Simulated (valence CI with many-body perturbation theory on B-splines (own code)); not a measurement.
## At45+: one-electron terms

Level of theory: relativistic CI+MBPT: four valence electrons over a frozen Dirac-Fock core [Kr], a basis of 7 s, 7 p, 8 d, 6 f, 4 g, 1 h functions for each j, with the one-electron correlation potential Σ1, the two-electron term Σ2, the three-electron term Σ3, Breit, model QED; selected CI, second order for the rest, scaled by the run's own slope (own B-spline code, finite nucleus).

The last digits are not significant, and no measured levels were compared; by estimate large intervals hold to a few tenths of a per cent, small ones and those within an open d or f shell to about a per cent. Excitations out of the core, of the other parity, are not computed and may begin above about 160 eV (a cautious bound); beyond it only levels of the ground parity were kept, without lifetimes.

These are the spectroscopic orbitals of the CI (the correlating ones are not listed), shaped by the core and the other valence electrons. h is the expectation value of the core's Dirac-Fock operator, without the valence repulsion; Σ1 is computed up to l = 3 at one energy for each symmetry, that of its lowest orbital but kept below the first core excitation, so for empty shells it is not the orbital's own correlation shift; Breit and QED include the response of the core.

```csv
Orbital,h (hartree),Σ1 (cm⁻¹),Breit (cm⁻¹),QED (cm⁻¹),⟨r⟩ (bohr)
5s1/2,-65.763,-12252,9362,7136,0.5809
6s1/2,-43.015,-4922,4956,3838,0.8863
7s1/2,-30.362,-2579,2883,2279,1.258
5p1/2,-63.404,-12559,14397,499,0.5844
6p1/2,-41.733,-5188,7797,279,0.8953
7p1/2,-29.589,-2757,4580,169,1.273
5p3/2,-60.263,-10652,7899,1014,0.6172
6p3/2,-40.052,-4589,4364,566,0.9343
7p3/2,-28.582,-2484,2912,343,1.319
4d3/2,-94.663,-24441,15190,-1277,0.3431
5d3/2,-56.62,-11935,6728,-463,0.6128
6d3/2,-38.069,-5473,3649,-242,0.9441
4d5/2,-93.158,-23321,9363,-488,0.3499
5d5/2,-55.948,-11662,4226,-127,0.6210
6d5/2,-37.702,-5322,2309,-61.3,0.9540
4f5/2,-84.268,-48596,4784,-1169,0.3194
5f5/2,-52.131,-11641,2233,-436,0.6049
4f7/2,-83.84,-41874,1197,-856,0.3222
5f7/2,-51.93,-11161,698,-297,0.6079
5g7/2,-49.115,,-112,-208,0.5631
5g9/2,-49.044,,-507,-150,0.5646
```

Among the shells of the start configuration 4d4, Σ1 is largest in size for 4d3/2, where it is 0.12 % of h.

Lowest root of each symmetry, sizes in configuration state functions:

| J | Parity | Roots | Reference | Variational | Second order | Change by selected CI (cm⁻¹) | Change by second order (cm⁻¹) |
| --- | --- | --- | --- | --- | --- | --- | --- |
| 0 | even | 5 | 38 | 5941 | 15414 | -5786 | -1 |
| 1 | even | 4 | 76 | 11548 | 52410 | -4793 | -5 |
| 2 | even | 8 | 121 | 18061 | 78251 | -5965 | -7 |
| 3 | even | 6 | 120 | 18302 | 95691 | -6178 | -9 |
| 4 | even | 7 | 120 | 18477 | 99448 | -5935 | -8 |
| 5 | even | 2 | 86 | 13217 | 71052 | -5592 | -10 |
| 6 | even | 2 | 66 | 10617 | 58177 | -5949 | -8 |
| 0 | odd | 3 | 35 | 10114 | 29941 | -7512 | -3 |
| 1 | odd | 7 | 98 | 25624 | 95826 | -8305 | -4 |
| 2 | odd | 11 | 140 | 31995 | 130474 | -6545 | -7 |
| 3 | odd | 11 | 155 | 31981 | 163032 | -7118 | -14 |
| 4 | odd | 11 | 144 | 31974 | 124197 | -5456 | -12 |
| 5 | odd | 8 | 116 | 31998 | 123161 | -5789 | -10 |
| 6 | odd | 6 | 82 | 29140 | 102074 | -5406 | -7 |
| 7 | odd | 4 | 50 | 22566 | 50791 | -5929 | -5 |
| 8 | odd | 2 | 26 | 15276 | 59096 | -5962 | -5 |

The run behind this took 89 s (wall time) on one thread of Intel Xeon at 2.3 GHz. The host was shared with other jobs.
